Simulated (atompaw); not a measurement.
**Scattering properties, PAW (atompaw) potential for Pa**

atompaw 4.2.0.5 input, output lines left out:

```
Pa 91
GGA-PBE scalarrelativistic loggrid 2001 logderivrange -3 5 201
7 7 6 5 0 0
7 0 1
7 1 0
6 2 1
5 3 2
0 0 0
c
c
c
c
c
c
v
c
c
c
c
c
v
c
c
c
v
c
v
3
3.00 2.75 2.10 2.80
y
2.95
n
y
0.4
n
y
0.25
n
y
2.45
n
custom polynom vanderbiltortho sinc
4 0 vpsmatchnc
3.00
3.00
3.00
3.00
3.00
3.00
1.25
3.00
```

The phase is arctan(r·u′/u) with u = r·R(r), unwrapped; energies in Ry, scanned from -3 to 5 Ry. A pole is an energy at which the radial function vanishes at the test radius. The pseudo phase is shifted by a multiple of π to meet the all-electron one at the reference energy, and phase errors are pseudo minus all-electron; the curves can meet again beyond the range given. Levels narrower than the energy grid can be missing from the lists of poles.

| channel | radius (bohr) | reference energy (Ry) | poles, all-electron | poles, pseudo | unbroken range about the reference energy with phases within 0.05 rad | phase error 1 Ry above the reference energy (rad) |
| --- | --- | --- | --- | --- | --- | --- |
| s | 3.01 | -0.67 | 2.20 | 2.19 | below 4.6 | -0.007 |
| p | 3.01 | -0.39 | -1.81, 4.00 | -2.42, -1.78, 3.90 | above -1.9 | +0.000 |
| d | 3.01 | -0.57 | 0.50 | 0.50, 2.25 | below 2.0 | -0.000 |
| f | 3.01 | -0.61 | -0.46, 3.59 | -0.47, 3.32 | below 0.7 | -0.028 |

Note: ghost states, extra bound levels that the all-electron valence spectrum of the same l lacks: s at -129.7 eV, s at -93.5 eV, p at -33.7 eV, p at -27.3 eV. A true bound ghost makes a file unfit for plane-wave use.

Phases in the d channel:

| E (Ry) | all-electron | pseudo |
| --- | --- | --- |
| -3.00 | 1.342 | 1.342 |
| -2.52 | 1.309 | 1.308 |
| -2.04 | 1.255 | 1.255 |
| -1.56 | 1.151 | 1.151 |
| -1.08 | 0.848 | 0.848 |
| -0.60 | -0.547 | -0.547 |
| -0.12 | -1.348 | -1.348 |
| 0.36 | -1.539 | -1.539 |
| 0.84 | -1.633 | -1.634 |
| 1.32 | -1.707 | -1.709 |
| 1.80 | -1.790 | -1.802 |
| 2.28 | -1.922 | -4.846 |
| 2.76 | -2.236 | -5.213 |
| 3.24 | -3.301 | -5.973 |
| 3.72 | -4.190 | -7.154 |
| 4.20 | -4.444 | -7.524 |
| 4.68 | -4.552 | -7.660 |

The atompaw run behind this took 10 s (wall time) on one thread (processor not recorded).
